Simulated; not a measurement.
Reactions of `[NH2][Ge][Cl]`.

Isolated molecules relaxed with PBE0-D4/def2-TZVP; ΔE leaves out vibrations. CCSD(T)/CBS adds triple-zeta CCSD(T) − MP2 to the extrapolated MP2 energy (def2 sets, frozen cores). This one scheme is used for every species, atoms too. Functionals use def2-TZVPP. B3LYP here is the variant with VWN-RPA as its local correlation; programs differ in this. Open shells (•) are unrestricted, without spin–orbit coupling. Spin–orbit coupling would lower the free atoms: a little for Cl; clearly for Ge. For Ge outer-core shells are correlated without core-valence functions, so the limit isn't a true one: a few kJ/mol of doubt a bond, and 10 to 20 or more in all where bonds break to atoms. Scalar relativity is left out up to krypton. Each species was taken in one conformer, which may not be the lowest.

```csv
reaction,PBE-D4 (kJ/mol),r2SCAN-D4 (kJ/mol),B3LYP-D4 (kJ/mol),MP2/CBS(def2) (kJ/mol)
`[NH2][Ge][Cl]` + H₂S → `[SH][Ge][Cl]` + NH₃,-32,-26,-26,-22
`[NH2][Ge][Cl]` → Cl• + Ge• + 2 H• + N•,1605,1557,1564,1595
`[NH2][Ge][Cl]` + `CC(C)(C)O` → `CC(C)(C)[O][Ge][Cl]` + NH₃,-23,-19,-28,-24
`[NH2][Ge][Cl]` + CH₃SH → `C[S][Ge][NH2]` + HCl,30,33,36,29
`[NH2][Ge][Cl]` + H–F → `[F][Ge][Cl]` + NH₃,-45,-45,-47,-31
`[NH2][Ge][Cl]` + H–F → `[NH2][Ge][F]` + HCl,13,8,9,19
`[NH2][Ge][Cl]` + H₂ → `[NH2][GeH]` + HCl,121,124,121,128
`[NH2][Ge][Cl]` + NH₃ → `[NH2][Ge][NH2]` + HCl,82,80,82,76
`[NH2][Ge][Cl]` + CH₃OH → `C[O][Ge][Cl]` + NH₃,-28,-26,-30,-26
`[NH2][Ge][Cl]` + H₂O → `[NH2][Ge][OH]` + HCl,55,53,54,55
```

**Question.** Give the CCSD(T)/CBS values in the same order. (An estimate is asked.)

**Answer.** The program gave: -21, 1565, -21, 31, -36, 14, 116, 75, -25, 53 kJ/mol.

Largest T1 diagnostic: 0.015, for `[NH2][GeH]`.

Wall times of runs on species here (2 to 16 atoms): PBE-D4/def2-TZVPP single point (19 runs), 0.1 to 4.4 s each on 2 to 4 threads, plus one NVIDIA H100 GPU for one of the runs; PBE0-D4/def2-TZVP vibrational analysis (17 runs), 0.15 s to 2.3 min each on 2 to 4 threads, plus one NVIDIA H100 GPU for one of the runs. They ran on various AMD EPYC, Arm Neoverse and Intel Xeon processors (where recorded). Some hosts and some GPUs were shared, so the times are rough. The program was a development build.
